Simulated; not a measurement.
Pb VII, 76 electrons, occupied as [Xe] 4f14 5d8 (the NIST ground configuration).

All-electron calculation, non-relativistic Kohn-Sham, LDA (Slater exchange, Perdew-Wang correlation), spin-unpolarised, spherical densities, point nucleus; relativity is left out, which matters for an element this heavy. Program: a radial shooting solver on a logarithmic mesh with Libxc functionals.

Energy parts (eV):
total: -530890.30
kinetic: 530723.85
electron-nucleus: -1257730.20
Hartree: 205676.30
exchange-correlation: -9560.25

Orbitals (lengths in bohr, moments of r in powers of bohr; <r^-3> diverges for s and p1/2):
orbital  occ.  eigenvalue (eV)  <r^-3>      <r>       <r^4>      <r^2>
1s          2        -79021.51       -  0.01847   5.228e-07  0.0004556
2s          2        -13381.11       -  0.07765  0.00008354   0.007064
2p          6        -12892.28   19600  0.06557  0.00005213   0.005202
3s          2        -3249.420       -   0.1954    0.002804    0.04346
3p          6        -3016.068    4309   0.1858    0.002465    0.03990
3d         10        -2579.119   772.4   0.1619    0.001622    0.03058
4s          2        -778.9193       -   0.4271     0.06038     0.2053
4p          6        -676.5225    1040   0.4296     0.06425     0.2093
4d         10        -487.1028   166.4   0.4337     0.07342     0.2167
4f         14        -230.2219   38.14   0.4433      0.1046     0.2340
5s          2        -190.2028       -   0.9373       1.372     0.9820
5p          6        -155.1629   203.2   0.9984       1.820      1.119
5d          8         -97.1755   23.95    1.184       3.904      1.594
6s          0         -67.6509       -    2.010       27.53      4.478
6p          0         -57.2179   42.96    2.203       40.09      5.387

The highest occupied level is 5d at -97.176 eV. The electron density at the nucleus is 3.956e+05 e/bohr^3. Virial ratio -V/T = 2.00031. The density falls to 0.001 e/bohr^3 at r = 2.73 bohr.

Run time: the calculation behind this took 0.13 s of wall time on one thread (processor not recorded).
